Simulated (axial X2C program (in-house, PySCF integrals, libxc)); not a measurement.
# Curves of OPaO⁻ from open-shell CI on f(δφ)1 s1 f(π)0

Calculated with an axial X2C code built on PySCF integrals: two-component X2C with atomic mean-field Coulomb and Gaunt terms, basis O dyall-v3z, Pa dyall-v3z (cores contracted in-house). Orbitals come from Hartree–Fock averaged over the configuration Pa f(δφ)1 s1 f(π)0; CI then distributes these electrons over the f(δφ), s, f(π) shells of Pa.

Scan along the symmetric stretch (R is each bond); masses O 15.995 u, Pa 231.036 u, O 15.995 u. Energies in cm⁻¹ from the lowest point; levels are followed by energy order within each Ω. Lowest level at 1.910 Å: 100% f(δφ)1 s1.

```json
{"R (Å)": "1.843", "(1)Ω=2": "1535", "(1)Ω=3": "1829", "(1)Ω=1": "3414", "(2)Ω=2": "3641", "(1)Ω=4": "5847", "(2)Ω=3": "6277", "(3)Ω=3": "7011"}
{"R (Å)": "1.910", "(1)Ω=2": "0", "(1)Ω=3": "342", "(1)Ω=1": "2448", "(2)Ω=2": "2694", "(1)Ω=4": "4362", "(2)Ω=3": "4869", "(3)Ω=3": "6100"}
{"R (Å)": "1.986", "(1)Ω=2": "979", "(1)Ω=3": "1370", "(1)Ω=1": "3938", "(2)Ω=2": "4197", "(1)Ω=4": "5403", "(2)Ω=3": "5985", "(3)Ω=3": "7674"}
{"R (Å)": "2.063", "(1)Ω=2": "4343", "(1)Ω=3": "4775", "(1)Ω=1": "7674", "(2)Ω=2": "7941", "(1)Ω=4": "8828", "(2)Ω=3": "9478", "(3)Ω=3": "11502"}
{"R (Å)": "2.149", "(1)Ω=2": "10296", "(1)Ω=3": "10769", "(1)Ω=1": "13896", "(2)Ω=2": "14163", "(1)Ω=4": "14845", "(2)Ω=3": "15562", "(3)Ω=3": "17825"}
{"R (Å)": "2.254", "(1)Ω=2": "19839", "(1)Ω=3": "20353", "(1)Ω=1": "23604", "(2)Ω=2": "23860", "(1)Ω=4": "24456", "(2)Ω=3": "25246", "(3)Ω=3": "27649"}
```

**Question.** Fit the curves (1)Ω=2, (1)Ω=3, (1)Ω=1, (2)Ω=2, (1)Ω=4, (2)Ω=3, (3)Ω=3 near their minima.

**Answer.** From the open-shell CI curves, Te from the lowest:

| level | Te (cm⁻¹) | Re (Å) | ωe (cm⁻¹) |
| --- | --- | --- | --- |
| (1)Ω=2 | 0 | 1.920 | 718.2 |
| (1)Ω=3 | 348 | 1.919 | 718.8 |
| (1)Ω=1 | 2465 | 1.904 | 715.6 |
| (2)Ω=2 | 2710 | 1.904 | 715.3 |
| (1)Ω=4 | 4369 | 1.918 | 720.4 |
| (2)Ω=3 | 4884 | 1.916 | 721.1 |
| (3)Ω=3 | 6111 | 1.902 | 720.9 |

Without dynamic correlation distances can be off by several hundredths of an Å (long for ionic bonds, short for multiple bonds) and the wavenumbers are rough.

The 7 lowest curves are shown; the next is (3)Ω=2, from 6357 cm⁻¹.

There is no dynamic correlation: spin–orbit spacings and, for f shells, spacings inside one term are the most reliable numbers, splittings between terms come out too wide, and energies between configurations are not reliable, so the lowest level need not be the ground state of the molecule. At most 6 roots were kept for each Ω > 0 (twice that for Ω = 0) within 3.5 eV of the lowest, so higher up levels can be missing between those listed; levels with Ω > 0 are doubly degenerate and listed once, Ω = 0 levels singly. States that fill the shells left empty in the average are placed too high. For an anion, levels above electron detachment are held by the basis set. The molecule was held linear; bending was not examined.

Time and hardware: 8 timed runs behind this (inputs of 3 atoms) needed 4 s to 1.8 min of wall time each (median 6.2 s), on one thread of Arm Neoverse V2. The hosts were shared, so the times are rough.
